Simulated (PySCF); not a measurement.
Species: C4H6BN.
Numbering: `[CH:1]#[C:2][B:3]([NH2:4])[CH:5]=[CH2:6]` (hydrogens: H7 on C1; H8, H9 on N4; H10 on C5; H11, H12 on C6)

Structure used (GFN2-xTB), in Å, numbered top down from 1:
```
atom  x, y, z in Å
C1    -1.6524    1.9768   -0.0970
C2    -1.1043    0.9074   -0.0421
B3    -0.4018   -0.4410    0.0231
N4    -1.1661   -1.5994    0.0843
C5     1.1589   -0.5377    0.0195
C6     1.9784    0.5061   -0.0360
H7    -2.1296    2.9133   -0.1416
H8    -0.7657   -2.5211    0.1328
H9    -2.1721   -1.6029    0.0874
H10    1.6067   -1.5269    0.0629
H11    1.5946    1.5132   -0.0802
H12    3.0547    0.4114   -0.0392
```

The closed-shell ground state was solved at several levels (PySCF, density fitting, gas phase, non-relativistic).

```json
{"level": "CAM-B3LYP/def2-SVPD", "basis functions": "168", "HOMO (eV)": "-8.96", "LUMO (eV)": "0.04", "gap (eV)": "9.00", "dipole (D)": "1.27"}
{"level": "PBE0/pcSseg-1", "basis functions": "132", "HOMO (eV)": "-7.58", "LUMO (eV)": "-0.98", "gap (eV)": "6.60", "dipole (D)": "1.40"}
```

(1) Estimate the row for B3LYP/pcJ-1, a basis of 222 functions; the other rows only guide the guess.

(2) Over all these levels, which gives the widest orbital gap and which the narrowest?

(3) How far do the dipole and the HOMO energy spread over the levels?

Results:

(1) HOMO -7.31 eV, LUMO -1.14 eV, gap 6.17 eV, dipole 1.44 D.

(2) CAM-B3LYP/def2-SVPD (range-separated hybrid) has the widest, 9.00 eV, and B3LYP/pcJ-1 (global hybrid, 20 % exact exchange) the narrowest, 6.17 eV. Functional and basis both differ between the two, so the spread mixes both effects.

(3) The dipole runs from 1.27 to 1.44 D (mean 1.37 D) and the HOMO from -8.96 to -7.31 eV.

One conformer stands for the species.

Wall times with 12 atoms in the input: PBE0/pcSseg-1 NMR shielding, 27 s; TDDFT CAM-B3LYP/def2-SVPD, 43 s; B3LYP/pcJ-1 indirect spin-spin coupling, 56 s. They ran on one thread of Arm Neoverse N1. The times give a sense of scale, and aren't a controlled comparison. The hosts were shared with other jobs.
